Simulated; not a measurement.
Species: Es93+. Configuration: [He] 2s2 2p2 (the NIST ground configuration).

All-electron calculation, Dirac Kohn-Sham, PBE, spin-unpolarised, spherical densities, finite nucleus; open shells fill j = l - 1/2 first; Fermi nuclear charge, rms radius 5.85 fm (estimated from 0.836 A^(1/3) + 0.57 fm). Program: a radial shooting solver on a logarithmic mesh with Libxc functionals.

Energy parts (hartree):
part                       energy
total                 -17159.7494
kinetic                25030.4265
electron-nucleus      -42613.9238
Hartree                  569.7051
exchange-correlation    -145.9573

Orbitals (lengths in bohr, moments of r in powers of bohr):
orbital  occ.  eigenvalue (hartree)      <r>       <r^4>      <r^2>
1s1/2       2             -5553.404  0.01218   1.299e-07  0.0002105
2s1/2       2             -1389.626  0.04901  0.00001516   0.002913
2p1/2       2             -1372.190  0.03900   8.198e-06   0.001943
2p3/2       0             -1153.871  0.04955  0.00001710   0.002978
3s1/2       0             -581.0367   0.1186   0.0003923    0.01623
3p1/2       0             -575.5396   0.1091   0.0003059    0.01399
3p3/2       0             -511.8979   0.1245   0.0004938    0.01802

The highest occupied level is 2p1/2 at -37339 eV. For comparison, the ionisation energy in NIST's Atomic Spectra Database is 37400 eV (theoretical). In exact Kohn-Sham theory the highest level is minus the ionisation energy, but local and semilocal functionals leave it too shallow, through self-interaction and a potential that decays too fast; potentials with the right tail come closer.

Beside tabulated values, note that spin-unpolarised runs miss the spin-polarisation part of the exchange energy of open shells.

Cost: the run behind this took 0.03 s of wall time on one thread (processor not recorded).
